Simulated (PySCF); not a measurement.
# Trend along the halogens: MMg anions

MP2 with double-zeta basis sets in PySCF, for the lowest determinant that a PBE0 search found; no spin–orbit coupling. De refers to high-spin ground-configuration atoms (the charge goes to the atom of lower measured ionisation energy or higher electron affinity, which is not always the lowest computed limit).

```json
{"M": "F", "basis": "aug-cc-pVDZ", "reference, frozen orbitals": "RHF, 2", "charged atom": "F−", "state (unpaired electrons)": "singlet (closed shell)", "Re (Å)": "1.855", "ωe (cm⁻¹)": "554", "De (eV)": "2.46"}
{"M": "Cl", "basis": "aug-cc-pVDZ/aug-cc-pV(D+d)Z", "reference, frozen orbitals": "RHF, 6", "charged atom": "Cl−", "state (unpaired electrons)": "singlet (closed shell)", "Re (Å)": "2.429", "ωe (cm⁻¹)": "295", "De (eV)": "1.22"}
{"M": "Br", "basis": "aug-pcseg-1", "reference, frozen orbitals": "RHF, 10", "charged atom": "Br−", "state (unpaired electrons)": "singlet (closed shell)", "Re (Å)": "2.693", "ωe (cm⁻¹)": "200", "De (eV)": "0.85"}
{"M": "I", "basis": "aug-cc-pVDZ/aug-cc-pVDZ-PP", "reference, frozen orbitals": "RHF, 5", "charged atom": "I−", "state (unpaired electrons)": "singlet (closed shell)", "Re (Å)": "2.931", "ωe (cm⁻¹)": "165", "De (eV)": "0.71"}
{"M": "At", "basis": "aug-cc-pVDZ/aug-cc-pVDZ-PP", "reference, frozen orbitals": "RHF, 5", "charged atom": "At−", "state (unpaired electrons)": "singlet (closed shell)", "Re (Å)": "3.030", "ωe (cm⁻¹)": "149", "De (eV)": "n/a"}
```

The shortest bond is that of MgF⁻ (1.855 Å), the longest that of MgAt⁻ (3.030 Å).

The rows differ in basis set, which adds steps of its own.

Down a group the atoms grow and get heavier, so bonds lengthen and wavenumbers fall; this series shows no clear exception.

Correlated steps freeze the inner cores (2 to 10 orbitals); shallow outer-core shells are correlated. Correlated levels converge slowly with the basis: in double zeta they bind strong bonds too weakly, by up to about 1 eV, and carry superposition errors of some tenths. Spin–orbit coupling is left out. For an ion De counts to the pair picked by the measured ionisation energies or electron affinities, which need not be the lowest pair at this level.
